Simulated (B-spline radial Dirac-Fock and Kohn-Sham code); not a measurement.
Method: ΔSCF Dirac-Fock with Breit, self-energy and vacuum polarisation, finite nucleus, configuration average. Computed with an atomic code on a B-spline grid. Free neutral atoms.

Q: Order these X-ray lines by photon energy, lowest first.
A. Te Kβ3
B. Lr Lγ5
C. Te Kα1
D. Sm Kβ3
E. No Lγ1
F. Gd Kβ1

A: B (26917.7 eV), E (27107.5 eV), C (27470.2 eV), A (30939.4 eV), D (45288.0 eV), F (48687.8 eV).
